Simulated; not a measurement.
F₃Te (SMILES F[Te+](F)F), charge +1, singlet, geometry from GFN2-xTB (all electrons, no relativity).

The input:
Input:
```yaml
crystal:
  periodic: [false, false, false]
  atoms:
    - {symbol: Te, position_ang: [-0.06651998, 0.12188136, 0.33078461]}
    - {symbol: F, position_ang: [-1.16789324, -1.07688202, -0.58739142]}
    - {symbol: F, position_ang: [0.08902262, 1.21325728, -1.17845659]}
    - {symbol: F, position_ang: [1.46320830, -0.84057864, -0.14535195]}
basis:
  gaussian:
    orbitals: STO-3G
hamiltonian:
  xc: pbe
total_charge: 1
```

**Question.** Give the total energy at the level PBE/STO-3G.

**Answer.** -6843.1870 Eh

**Question.** What number of basis functions does PBE/STO-3G give?

**Answer.** 42
